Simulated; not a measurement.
The geometry has Oh symmetry (within 0.05 Å) and had no frequency check at the DFT level, so a distortion to lower symmetry isn't ruled out.

Species: (HSiO1.5)8 cube (charge 0, multiplicity 1).

Method: the program with PBE0-D3(BJ)/def2-SVP // PBE-D3(BJ)/def2-SVP.

Input:
```yaml
crystal:
  periodic: [false, false, false]
  atoms:
    - { symbol: Si, position_ang: [2.255707, -0.000009, 1.595012] }
    - { symbol: Si, position_ang: [0.000018, 2.255704, 1.595016] }
    - { symbol: Si, position_ang: [-2.255696, 0.000015, 1.595028] }
    - { symbol: Si, position_ang: [-0.000006, -2.255699, 1.595024] }
    - { symbol: Si, position_ang: [2.255696, -0.000015, -1.595028] }
    - { symbol: Si, position_ang: [0.000006, 2.255699, -1.595024] }
    - { symbol: Si, position_ang: [-2.255707, 0.000009, -1.595012] }
    - { symbol: Si, position_ang: [-0.000018, -2.255704, -1.595016] }
    - { symbol: O, position_ang: [1.359205, 1.359188, 1.922178] }
    - { symbol: O, position_ang: [1.359191, -1.359195, 1.922183] }
    - { symbol: O, position_ang: [2.718388, -0.000014, -0.000009] }
    - { symbol: O, position_ang: [-1.359178, 1.359202, 1.922187] }
    - { symbol: O, position_ang: [0.000014, 2.718387, -0.000005] }
    - { symbol: O, position_ang: [-1.359192, -1.359181, 1.922193] }
    - { symbol: O, position_ang: [-2.718388, 0.000014, 0.000009] }
    - { symbol: O, position_ang: [-0.000014, -2.718387, 0.000005] }
    - { symbol: O, position_ang: [1.359192, 1.359181, -1.922193] }
    - { symbol: O, position_ang: [1.359178, -1.359202, -1.922187] }
    - { symbol: O, position_ang: [-1.359191, 1.359195, -1.922183] }
    - { symbol: O, position_ang: [-1.359205, -1.359188, -1.922178] }
    - { symbol: H, position_ang: [3.464096, -0.000014, 2.44947] }
    - { symbol: H, position_ang: [0.000027, 3.464092, 2.449476] }
    - { symbol: H, position_ang: [-3.464079, 0.000023, 2.449495] }
    - { symbol: H, position_ang: [-0.000009, -3.464083, 2.449489] }
    - { symbol: H, position_ang: [3.464079, -0.000023, -2.449495] }
    - { symbol: H, position_ang: [0.000009, 3.464083, -2.449489] }
    - { symbol: H, position_ang: [-3.464096, 0.000014, -2.44947] }
    - { symbol: H, position_ang: [-0.000027, -3.464092, -2.449476] }
basis:
  gaussian: { orbitals: def2-svp }
hamiltonian:
  xc: pbe0
  dispersion: d3bj
output:
  orbitals: { seedname: orb }
  forces: true
scf:
  lower_state_search: light
magnetization:
  spin_polarized: false
```

Output:

```
Functional definition: PBE0
3248 factors; integrals over basis functions are off by at most 1.1e-3 eV
mean field evaluation 1: about -87622.3104 eV, gradient 1.4e2 eV
mean field evaluation 2: about -87585.7101 eV, gradient 2.0e2 eV
mean field evaluation 4: about -87656.1437 eV, gradient 1.5e0 eV
mean field evaluation 8: about -87656.2420 eV, gradient 3.8e-2 eV
mean field evaluation 16: about -87656.2420 eV, gradient 6.0e-5 eV
mean field -87656.24203291 eV, -3221.3074791747 hartree, gradient 5.6e-5 eV, S^2 0.000000; 0 other end points of the search recorded, 0 dependent functions left out
reference -87656.24207861 eV, -3221.3074808540 hartree; 108, 108 occupied and 244, 244 virtual orbitals, 3248 factors
Total energy: -87657.60267292 eV, -3221.3574817727 hartree
Atom 0 at     2.255707    -0.000009     1.595012 Å, force    -0.112604     0.000000    -0.079595 eV/Å
Atom 1 at     0.000018     2.255704     1.595016 Å, force    -0.000001    -0.112611    -0.079586 eV/Å
Atom 2 at    -2.255696     0.000015     1.595028 Å, force     0.112604    -0.000001    -0.079596 eV/Å
Atom 3 at    -0.000006    -2.255699     1.595024 Å, force     0.000000     0.112611    -0.079586 eV/Å
Atom 4 at     2.255696    -0.000015    -1.595028 Å, force    -0.112604     0.000001     0.079596 eV/Å
Atom 5 at     0.000006     2.255699    -1.595024 Å, force    -0.000000    -0.112611     0.079586 eV/Å
Atom 6 at    -2.255707     0.000009    -1.595012 Å, force     0.112604    -0.000000     0.079595 eV/Å
Atom 7 at    -0.000018    -2.255704    -1.595016 Å, force     0.000001     0.112611     0.079586 eV/Å
Atom 8 at     1.359205     1.359188     1.922178 Å, force    -0.204307    -0.204304    -0.288941 eV/Å
Atom 9 at     1.359191    -1.359195     1.922183 Å, force    -0.204305     0.204305    -0.288942 eV/Å
Atom 10 at     2.718388    -0.000014    -0.000009 Å, force    -0.408618     0.000002     0.000001 eV/Å
Atom 11 at    -1.359178     1.359202     1.922187 Å, force     0.204302    -0.204306    -0.288943 eV/Å
Atom 12 at     0.000014     2.718387    -0.000005 Å, force    -0.000002    -0.408606     0.000001 eV/Å
Atom 13 at    -1.359192    -1.359181     1.922193 Å, force     0.204305     0.204303    -0.288943 eV/Å
Atom 14 at    -2.718388     0.000014     0.000009 Å, force     0.408618    -0.000002    -0.000001 eV/Å
Atom 15 at    -0.000014    -2.718387     0.000005 Å, force     0.000002     0.408606    -0.000001 eV/Å
Atom 16 at     1.359192     1.359181    -1.922193 Å, force    -0.204305    -0.204303     0.288943 eV/Å
Atom 17 at     1.359178    -1.359202    -1.922187 Å, force    -0.204302     0.204306     0.288943 eV/Å
Atom 18 at    -1.359191     1.359195    -1.922183 Å, force     0.204305    -0.204305     0.288942 eV/Å
Atom 19 at    -1.359205    -1.359188    -1.922178 Å, force     0.204307     0.204304     0.288941 eV/Å
Atom 20 at     3.464096    -0.000014     2.449470 Å, force    -0.185153     0.000001    -0.130926 eV/Å
Atom 21 at     0.000027     3.464092     2.449476 Å, force    -0.000001    -0.185153    -0.130928 eV/Å
Atom 22 at    -3.464079     0.000023     2.449495 Å, force     0.185152    -0.000001    -0.130928 eV/Å
Atom 23 at    -0.000009    -3.464083     2.449489 Å, force     0.000001     0.185152    -0.130928 eV/Å
Atom 24 at     3.464079    -0.000023    -2.449495 Å, force    -0.185152     0.000001     0.130928 eV/Å
Atom 25 at     0.000009     3.464083    -2.449489 Å, force    -0.000001    -0.185152     0.130928 eV/Å
Atom 26 at    -3.464096     0.000014    -2.449470 Å, force     0.185153    -0.000001     0.130926 eV/Å
Atom 27 at    -0.000027    -3.464092    -2.449476 Å, force     0.000001     0.185153     0.130928 eV/Å
Dipole moment:    -0.000000     0.000000     0.000000 e Å
```
